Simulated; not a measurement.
Results of a calculation; reference values are marked as such.
Es60+, configuration [Kr] 4d3. Code: a radial shooting solver on a logarithmic mesh with Libxc functionals. Model: Dirac Kohn-Sham, LDA (Slater exchange, Perdew-Wang correlation), spin-unpolarised, spherical densities, finite nucleus; open shells fill j = l - 1/2 first; Fermi nuclear charge, rms radius 5.85 fm (estimated from 0.836 A^(1/3) + 0.57 fm).

Spin-orbit splittings of the eigenvalues, e(l+1/2) - e(l-1/2), with zeta = 2 splitting/(2l+1) and mean radii in bohr:

shell,occ.,splitting (eV),zeta (eV),<r> j=l-1/2,<r> j=l+1/2
2p,6,5550,3700,0.04024,0.05143
3p,6,1341,894.0,0.1214,0.1405
3d,10,262.7,105.1,0.1204,0.1259
4p,6,450.1,300.1,0.2568,0.2849
4d,3,89.07,35.63,0.2713,0.2787
5p,0,200.3,133.5,0.4456,0.4821

Timing: the run behind this took 0.13 s (wall time) on one thread (processor not recorded).
